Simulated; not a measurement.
Reactions of `N[SiH2][TeH]`.

Gas-phase electronic energies from the program, PBE0-D4/def2-TZVP geometries. CBS: MP2 limit from def2 TZ/QZ plus the TZ coupled-cluster correction, frozen cores. This one scheme is used for every species. Functionals use def2-TZVPP. Elements past krypton have def2 core potentials. For Ge, Te outer-core shells are correlated without core-valence functions, which leaves a few kJ/mol of doubt a bond. Scalar relativity is left out up to krypton. Each species was taken in one conformer, which may not be the lowest.

```tsv
reaction	CCSD(T)/CBS(def2) (kJ/mol)
`N[SiH2][TeH]` + `NB(O)F` → `NB(O)[TeH]` + `N[SiH2]F`	5
`N[SiH2][TeH]` + NH₃ → `N[SiH2]N` + H₂Te	7
`N[SiH2][TeH]` + `[F][AlH][NH][SiH3]` → `N[SiH2][NH][AlH][F]` + `[SiH3][TeH]`	-9
`N[SiH2][TeH]` + `O[CH2][GeH3]` → `OC[SiH2][TeH]` + `[NH2][GeH3]`	?
`N[SiH2][TeH]` + H₂S → `S[SiH2][TeH]` + NH₃	-8
`N[SiH2][TeH]` + SiH₄ → `[SiH3][TeH]` + `N[SiH3]`	?
`N[SiH2][TeH]` + `CO[SiH3]` → `[SiH3]OC[TeH]` + `N[SiH3]`	101
`N[SiH2][TeH]` + `[SH][GeH3]` → `N[SiH2][S][GeH3]` + H₂Te	-7
`N[SiH2][TeH]` + H₂ → `[SiH3][TeH]` + NH₃	?
`N[SiH2][TeH]` + H₂O → `O[SiH2][TeH]` + NH₃	-38
```

Problem. Fill in the missing values. (An estimate is asked.)

Solution. The program gave: `N[SiH2][TeH]` + `O[CH2][GeH3]` → `OC[SiH2][TeH]` + `[NH2][GeH3]`: +47.0 kJ/mol; `N[SiH2][TeH]` + SiH₄ → `[SiH3][TeH]` + `N[SiH3]`: +11.4 kJ/mol; `N[SiH2][TeH]` + H₂ → `[SiH3][TeH]` + NH₃: +31.9 kJ/mol.

Largest T1 diagnostic: 0.012, for `[F][AlH][NH][SiH3]`.

Wall-clock times of runs on species here (2 to 11 atoms): PBE0-D4/def2-TZVPP single point (24 runs), 0.05 to 11 s each; PBE0-D4/def2-TZVP vibrational analysis (21 runs), 0.15 s to 6.4 min each. They ran on 2 to 4 threads of various AMD EPYC and Arm Neoverse processors (where recorded). Some hosts were shared, and the program was a development build.
